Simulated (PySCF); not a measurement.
**Distorted geometries of Pm(CN)3**

Pm(CN)3 (singlet in the valence; each metal's 4f electrons, 4 of them, lie in its core potential, out of spins and levels). PySCF 2.14.0, RKS PBE, Pm lcecp-1-SVP with ECP50, C def2-SVP, N def2-SVP; non-relativistic Hamiltonian with scalar-relativistic core potentials where named; density fitting; no spin-orbit coupling. Relaxed geometry:

```xyz
7

Pm    0.0000    0.0000    0.3689
C     2.3372    0.0000   -0.1861
N     3.5057   -0.0001   -0.3576
C    -1.1686    2.0241   -0.1861
N    -1.7528    3.0360   -0.3576
C    -1.1686   -2.0241   -0.1861
N    -1.7529   -3.0360   -0.3576
```

Task: Order these distorted geometries by energy above the relaxed one, lowest first.
A.
```xyz
7

Pm    0.1456   -0.0913    0.0442
C     2.3963   -0.1317   -0.2572
N     3.5000    0.0147   -0.2146
C    -1.2856    2.1647    0.0112
N    -1.7689    3.1094   -0.3289
C    -1.2354   -2.1308   -0.2926
N    -1.7520   -2.9350   -0.2243
```
B.
```xyz
7

Pm    0.0149   -0.0223    0.3743
C     2.3107   -0.0461   -0.2255
N     3.5109   -0.0088   -0.3671
C    -1.1807    1.9938   -0.1886
N    -1.7620    3.0605   -0.3790
C    -1.2101   -1.9830   -0.1820
N    -1.6838   -2.9940   -0.2944
```
C.
```xyz
7

Pm    0.1145   -0.2427    0.3395
C     2.4968    0.0581   -0.1598
N     3.3668   -0.0785   -0.2789
C    -1.2494    2.0461   -0.1715
N    -1.8036    3.1066   -0.4013
C    -1.1273   -2.0098   -0.2481
N    -1.7977   -2.8798   -0.3421
```

Result: B (0.39 eV), A (5.55 eV), C (10.38 eV).

Task: Which forces (eV/Å) act in the one that lies 0.39 eV up?

Result: 
```
Pm  -0.31  0.30  0.11
C    3.04  0.09 -0.41
N   -2.75 -0.10  0.32
C   -2.03  3.87 -0.68
N    2.12 -3.93  0.70
C    3.27  6.76  0.75
N   -3.34 -7.01 -0.80
```
Forces carry noise of the integration grid, about 0.01 to 0.03 eV/Å.

An lcecp potential fixes the number of 4f electrons, so in runs with it no electron can move into or out of that shell.

Time and hardware: 4 timed runs behind this (inputs of 7 atoms) took 6.1 to 63 s of wall time each, on 2 threads of Arm Neoverse V1. The hosts were shared, so the times are rough.
